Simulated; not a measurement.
Values are calculated unless marked as measured or tabulated.
All-electron atom: N II in [He] 2s2 2p1.75 3p0.25 (fractional occupations, a model configuration).

Code: a radial shooting solver on a logarithmic mesh with Libxc functionals. Model: Dirac Kohn-Sham, PBEsol, spin-unpolarised, spherical densities, point nucleus; open shells fill j = l - 1/2 first.

Energy parts (Ry):
part                      energy
total                 -107.17095
kinetic                106.97895
electron-nucleus      -245.58572
Hartree                 43.18688
exchange-correlation   -11.75105

Orbitals (lengths in bohr, moments of r in powers of bohr; r(90%) holds 90 % of the orbital's charge):
| orbital | occ. | eigenvalue (Ry) | r(90%) | <r^4> | <1/r> |
|---|---|---|---|---|---|
| 1s1/2 | 2 | -29.65369 | 0.413 | 0.01350 | 6.628 |
| 2s1/2 | 2 | -2.55069 | 1.94 | 6.028 | 1.177 |
| 2p1/2 | 1.75 | -1.69093 | 2.08 | 8.325 | 1.066 |
| 2p3/2 | 0 | -1.68909 | 2.08 | 8.350 | 1.065 |
| 3s1/2 | 0 | -0.48423 | 6.43 | 713.5 | 0.3136 |
| 3p1/2 | 0.25 | -0.34982 | 7.64 | 1420 | 0.2607 |
| 3p3/2 | 0 | -0.34967 | 7.65 | 1422 | 0.2605 |
| 3d3/2 | 0 | -0.21072 | 9.74 | 3679 | 0.1872 |
| 3d5/2 | 0 | -0.21072 | 9.74 | 3680 | 0.1872 |

The highest occupied level is 3p1/2 at -4.760 eV. The configuration is held as typed, so some empty levels lie below it. Summed over all electrons, <r^2> = 14.63 bohr^2, which gives a Langevin (diamagnetic) susceptibility term of -11.6 x 10^-6 cm^3/mol.

Cost: the run behind this took 0.07 s of wall time on one thread (processor not recorded).
